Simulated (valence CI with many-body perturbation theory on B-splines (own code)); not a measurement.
# Forbidden lines of Ra³⁸⁺

Method: relativistic CI+MBPT: four valence electrons over a frozen Dirac-Fock core [Kr] 4d10, radial functions for each j: 7 s, 7 p, 7 d, 7 f, 4 g, 2 h, with the one-electron correlation potential Σ1, the two-electron term Σ2, the three-electron term Σ3, Breit, model QED; selected CI, second order for the rest, scaled by the run's own slope (own B-spline code, finite nucleus).

The last digits are not significant, and no measured levels were compared; by estimate large intervals hold to a few tenths of a per cent, small ones and those within an open d or f shell to about a per cent. Excitations out of the core, of the other parity, are not computed and may begin above about 227 eV (a cautious bound); beyond it only levels of the ground parity were kept, without lifetimes.

Lines 51 to 100 of 120 in falling wavelength, among levels below 16.672 Ry, chosen from the decays that carry over 1 % of a level's rate. Wavelengths and rates use the calculated energies. Electric multipoles are in the length gauge, E1 and E2 with the static RPA response of the core. S is in atomic units (e²a₀⁴ for E2 and M2, e²a₀⁶ for E3), for M1 in squared Bohr magnetons. Weak lines are less certain than strong ones. Lines between different terms over intervals too small for the method are left out, as are lines whose strength nearly cancels. Where a level lies close to another of its J and parity, the split of strength between their lines is uncertain.

Levels are named by their leading jj configuration (3d3/2^4 stands for four electrons in 3d with j = 3/2), which in mixed levels can hold well under half, so a name can repeat and another be missing. Letters in brackets count levels of one name in rising energy.

```csv
λ vac (nm),Upper,Lower,Type,A (s⁻¹),S (a.u.)
136.2,(4f5/2^3 4f7/2) J=4 [c],(4f5/2^3 4f7/2) J=3 [a],M1,8.76e+02,7.38e-01
134.9,(4f5/2^2 4f7/2^2) J=4 [b],(4f5/2^3 4f7/2) J=5 [b],M1,1.46e+03,1.20e+00
134.2,(4f5/2^2 4f7/2^2) J=3 [a],(4f5/2^3 4f7/2) J=3 [b],M1,2.53e+02,1.58e-01
133.9,(4f5/2^3 4f7/2) J=5 [b],(4f5/2^3 4f7/2) J=5 [a],M1,7.44e+02,7.28e-01
132.0,(4f5/2^2 4f7/2^2) J=5 [c],(4f5/2^3 4f7/2) J=5 [b],M1,3.37e+03,3.16e+00
131.5,(4f5/2^2 4f7/2^2) J=4 [a],(4f5/2^3 4f7/2) J=3 [a],M1,3.24e+03,2.46e+00
130.8,(4f5/2^2 4f7/2^2) J=2 [a],(4f5/2^3 4f7/2) J=2 [a],M1,1.12e+03,4.65e-01
129.8,(4f5/2^2 4f7/2^2) J=1 [a],(4f5/2^3 4f7/2) J=2 [b],M1,6.56e+03,1.60e+00
129.0,(4f5/2^3 4f7/2) J=2 [b],(4f5/2^4) J=2,M1,1.96e+03,7.79e-01
128.3,(4f5/2^2 4f7/2^2) J=2 [b],(4f5/2^3 4f7/2) J=3 [b],M1,2.48e+02,9.72e-02
127.8,(4f5/2^2 4f7/2^2) J=3 [b],(4f5/2^3 4f7/2) J=2 [b],M1,1.34e+03,7.23e-01
126.4,(4f5/2^2 4f7/2^2) J=3 [a],(4f5/2^3 4f7/2) J=2 [a],M1,1.14e+04,6.00e+00
126.1,(4f5/2^2 4f7/2^2) J=2 [a],(4f5/2^3 4f7/2) J=3 [a],M1,4.07e+03,1.51e+00
123.8,(4f5/2^4) J=0,(4f5/2^4) J=2,E2,3.87e+00,1.01e-02
123.6,(4f5/2^2 4f7/2^2) J=6 [b],(4f5/2^3 4f7/2) J=5 [b],M1,3.75e+03,3.41e+00
122.4,(4f5/2^3 4f7/2) J=1 [b],(4f5/2^3 4f7/2) J=1 [a],M1,8.06e+01,1.64e-02
122.1,(4f5/2^2 4f7/2^2) J=3 [a],(4f5/2^3 4f7/2) J=3 [a],M1,5.14e+03,2.43e+00
121.2,(4f5/2^2 4f7/2^2) J=2 [b],(4f5/2^3 4f7/2) J=2 [a],M1,1.18e+03,3.88e-01
119.1,(4f5/2^2 4f7/2^2) J=3 [b],(4f5/2^3 4f7/2) J=3 [b],M1,1.36e+03,5.96e-01
117.2,(4f5/2^2 4f7/2^2) J=2 [b],(4f5/2^3 4f7/2) J=3 [a],M1,5.84e+02,1.74e-01
113.0,(4f5/2^2 4f7/2^2) J=3 [b],(4f5/2^3 4f7/2) J=2 [a],M1,1.66e+02,6.22e-02
111.1,(4f5/2^3 4f7/2) J=6 [b],(4f5/2^3 4f7/2) J=7,M1,5.82e+02,3.85e-01
110.9,(4f5/2^2 4f7/2^2) J=6 [a],(4f5/2^3 4f7/2) J=5 [a],M1,2.03e+04,1.33e+01
110.5,(4f5/2^3 4f7/2) J=4 [c],(4f5/2^3 4f7/2) J=4 [a],M1,2.61e+02,1.18e-01
110.1,(4f5/2^2 4f7/2^2) J=2 [a],(4f5/2^3 4f7/2) J=1 [a],M1,7.44e+03,1.84e+00
110.0,(4f5/2^3 4f7/2) J=4 [a],(4f5/2^4) J=4,M1,1.03e+04,4.56e+00
109.6,(4f5/2^2 4f7/2^2) J=2 [c],(4f5/2^3 4f7/2) J=2 [b],M1,2.05e+03,5.01e-01
109.5,(4f5/2^2 4f7/2^2) J=3 [b],(4f5/2^3 4f7/2) J=3 [a],M1,8.22e+02,2.80e-01
107.4,(4f5/2^2 4f7/2^2) J=4 [a],(4f5/2^3 4f7/2) J=4 [a],M1,1.44e+04,5.94e+00
106.7,(4f5/2^3 4f7/2) J=4 [b],(4f5/2^3 4f7/2) J=5 [a],M1,3.39e+02,1.37e-01
106.5,(4f5/2^2 4f7/2^2) J=9,(4f5/2^3 4f7/2) J=8,M1,8.59e+03,7.32e+00
105.0,(4f5/2^2 4f7/2^2) J=4 [b],(4f5/2^3 4f7/2) J=3 [b],M1,1.36e+03,5.26e-01
103.4,(4f5/2^2 4f7/2^2) J=5 [a],(4f5/2^3 4f7/2) J=6 [a],M1,1.27e+03,5.71e-01
103.2,(4f5/2^2 4f7/2^2) J=2 [b],(4f5/2^3 4f7/2) J=1 [a],M1,5.60e+03,1.14e+00
103.2,(4f5/2^2 4f7/2^2) J=2 [c],(4f5/2^3 4f7/2) J=3 [b],M1,4.37e+03,8.91e-01
101.7,(4f5/2^2 4f7/2^2) J=5 [a],(4f5/2^3 4f7/2) J=4 [a],M1,7.12e+03,3.05e+00
101.0,(4f5/2^2 4f7/2^2) J=3 [a],(4f5/2^3 4f7/2) J=4 [a],M1,3.51e+02,9.40e-02
98.54,(4f5/2^2 4f7/2^2) J=2 [c],(4f5/2^3 4f7/2) J=2 [a],M1,4.81e+03,8.53e-01
98.51,(4f5/2^3 4f7/2) J=6 [b],(4f5/2^3 4f7/2) J=6 [a],M1,6.54e+02,3.01e-01
98.39,(4f5/2^2 4f7/2^2) J=1 [a],(4f5/2^3 4f7/2) J=1 [a],M1,7.06e+03,7.48e-01
98.03,(4f5/2^2 4f7/2^2) J=5 [b],(4f5/2^3 4f7/2) J=4 [a],M1,3.98e+03,1.53e+00
97.89,(4f5/2^2 4f7/2^2) J=8 [b],(4f5/2^3 4f7/2) J=7,M1,4.40e+03,2.60e+00
97.42,(4f5/2^2 4f7/2^2) J=4 [b],(4f5/2^3 4f7/2) J=3 [a],M1,4.76e+03,1.47e+00
95.89,(4f5/2^2 4f7/2^2) J=2 [c],(4f5/2^3 4f7/2) J=3 [a],M1,7.72e+02,1.26e-01
92.64,(4f5/2^3 4f7/2) J=3 [a],(4f5/2^4) J=4,M1,2.74e+03,5.66e-01
92.25,(4f5/2^2 4f7/2^2) J=3 [b],(4f5/2^3 4f7/2) J=4 [a],M1,5.08e+02,1.04e-01
86.72,(4f5/2^2 4f7/2^2) J=0 [a],(4f5/2^3 4f7/2) J=1 [a],M1,4.15e+03,1.00e-01
86.70,(4f5/2^3 4f7/2) J=3 [b],(4f5/2^4) J=4,M1,1.20e+03,2.02e-01
86.34,(4f5/2^2 4f7/2^2) J=2 [c],(4f5/2^3 4f7/2) J=1 [a],M1,1.13e+03,1.35e-01
83.61,(4f5/2^3 4f7/2) J=4 [c],(4f5/2^3 4f7/2) J=5 [a],M1,1.89e+03,3.68e-01
```

The run behind this took 3.3 min of wall time on one thread of Intel Xeon at 2.3 GHz. The host was shared, so the time is rough.
